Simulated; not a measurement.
## Cost against result

Saddle point of CH6Cl2Si, closed shell (CH₄Cl₂Si ([CH3][SiH]([Cl])[Cl]) + H₂ → SiH₂Cl₂ ([Cl][SiH2][Cl]) + CH₄; bonds formed: Si1–H7, C2–H6; bonds broken: Si1–C2, H6–H7), PBE0-D4/def2-TZVP structure:

Si1  (-0.584, 0.591, -0.410)
C2  (0.969, -0.609, 0.364)
Cl3  (-1.655, -0.190, -1.994)
Cl4  (-1.216, 2.163, 0.771)
H5  (0.451, 1.312, -1.189)
H6  (-0.399, -0.638, 0.606)
H7  (-1.479, -0.389, 0.566)
H8  (0.946, -1.444, 1.078)
H9  (1.592, 0.181, 0.786)
H10  (1.377, -0.977, -0.577)
(Å)

Barriers are electronic and count from the start structure reached by relaxing down the imaginary mode.

Program: an electronic-structure code. Basis: as named in each row. Cores are frozen in the correlated methods. B3LYP uses VWN-RPA correlation. Extrapolation: Hartree–Fock as exp(−7.88 √X), correlation as X^−2.97.

Times are rough, for one single point on 4 threads of a shared host (AMD EPYC 9R45).

The estimate by CCSD(T) at an estimated basis limit (MP2 extrapolated from triple and quadruple zeta, plus CCSD(T) − MP2 in triple zeta) is 71.76 kcal/mol.

```csv
method,basis,time (s),barrier (kcal/mol),method less estimate
HF,STO-3G,under 1,155.34,83.58
PBE-D4,STO-3G,under 1,109.32,37.56
SPW92,def2-SVP,under 1,54.06,-17.70
B3LYP-D4,6-31G,under 1,89.04,17.28
PBE-D4,def2-SVP,under 1,62.52,-9.24
PBE0-D4,def2-SVP,under 1,66.62,-5.14
SPW92,def2-TZVPP,under 1,52.92,-18.84
PBE-D4,def2-TZVPP,under 1,61.77,-9.99
BLYP-D4,def2-TZVPP,under 1,68.29,-3.47
CCSD(T),def2-SVP,under 1,75.87,4.11
B3LYP-D4,def2-TZVPP,1,70.71,-1.05
BHLYP-D4,def2-TZVPP,1,75.51,3.75
PBE0-D4,def2-TZVPP,1,65.66,-6.10
r2SCAN-D4,def2-TZVPP,1,65.30,-6.46
CAM-B3LYP-D4,def2-TZVPP,1,71.96,0.20
wB97M-V,def2-SVP,1,70.68,-1.08
RPA on PBE,def2-TZVPP,1,72.49,0.73
r2SCAN0-D4,def2-TZVPP,2,67.99,-3.77
B2PLYP,def2-TZVPP,2,72.19,0.43
PBE-QIDH,def2-TZVPP,2,69.63,-2.13
B97M-V,def2-TZVPP,2,67.06,-4.70
wB97M-V,def2-TZVPP,2,70.92,-0.84
wB97X-V,def2-TZVPP,3,71.72,-0.04
MP2,def2-QZVPP,6,71.73,-0.03
CCSD(T),def2-TZVPP,26,72.43,0.67
```

All methods are single points on the PBE0-D4 structures.

T1 diagnostic: at most 0.010.

Labels in which every atom is bracketed show which atoms are joined, not bond orders.
